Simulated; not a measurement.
Results of a calculation; reference values are marked as such.
Neutral darmstadtium, configuration [Rn] 5f14 6d9 7p1 (a chosen configuration; the ground configuration is not known). Level of theory: scalar-relativistic Kohn-Sham, XLYP, spin-polarised, spherical densities, finite nucleus; open shells are filled with parallel spins first (spin-orbit coupling, left out, can overturn this in heavy ions); Fermi nuclear charge, rms radius 6.05 fm (estimated from 0.836 A^(1/3) + 0.57 fm) (a radial shooting solver on a logarithmic mesh with Libxc functionals).

Local quantities along the radius. ELF = 1/(1 + alpha^2) is the electron localisation function; alpha = (tau - tau_W)/tau_unif compares the Pauli kinetic energy density with that of the uniform gas (summed over spins). tau is taken from the large components.

| r (bohr) | ELF | alpha |
|---|---|---|
| 0.0006361 | 1.000 | 0.01305 |
| 0.0008901 | 1.000 | 0.01655 |
| 0.001236 | 1.000 | 0.02183 |
| 0.001715 | 0.999 | 0.03047 |
| 0.0024 | 0.998 | 0.04630 |
| 0.003332 | 0.994 | 0.07681 |
| 0.004625 | 0.980 | 0.1439 |
| 0.006472 | 0.910 | 0.3141 |
| 0.008985 | 0.658 | 0.7217 |
| 0.01247 | 0.363 | 1.325 |
| 0.01745 | 0.407 | 1.208 |
| 0.02423 | 0.676 | 0.6927 |
| 0.03363 | 0.742 | 0.5899 |
| 0.04707 | 0.466 | 1.070 |
| 0.06534 | 0.397 | 1.232 |
| 0.0907 | 0.684 | 0.6804 |
| 0.1269 | 0.491 | 1.018 |
| 0.1762 | 0.422 | 1.170 |
| 0.2446 | 0.705 | 0.6464 |
| 0.3422 | 0.349 | 1.367 |
| 0.4751 | 0.544 | 0.9147 |
| 0.6595 | 0.591 | 0.8317 |
| 0.9229 | 0.440 | 1.129 |
| 1.281 | 0.552 | 0.9011 |
| 1.779 | 0.454 | 1.097 |
| 2.489 | 0.257 | 1.702 |
| 3.455 | 0.141 | 2.472 |
| 4.796 | 0.137 | 2.513 |
| 6.711 | 0.140 | 2.479 |
| 9.316 | 0.041 | 4.840 |
| 12.93 | 0.002 | 20.58 |

On this mesh the ELF has minima near r = 0.015, 0.055, 0.15, 0.40, 0.92 bohr, which separate the shells, and maxima near 0.029 (0.75), 0.091 (0.68), 0.24 (0.71), 0.56 (0.65), 1.3 (0.55), 5.7 (0.15).

Self-consistent cycle (total energy in hartree, residual of the potential): 1: -44676.60086, 2e+01; 2: -44681.24106, 1e+01; 3: -44678.64379, 2e+00; 4: -44677.53321, 2e-01; 5: -44677.54253, 2e-02; 6: -44677.54647, 1e-02; 7: -44677.54670, 3e-02; 8: -44677.54680, 2e-03; 9: -44677.54681, 4e-04; 10: -44677.54681, 3e-05; 11: -44677.54681, 2e-05; 12: -44677.54681, 9e-07; 13: -44677.54681, 1e-07; 14: -44677.54681, 1e-08.

The run behind this needed 0.45 s (wall time) on one thread (processor not recorded).
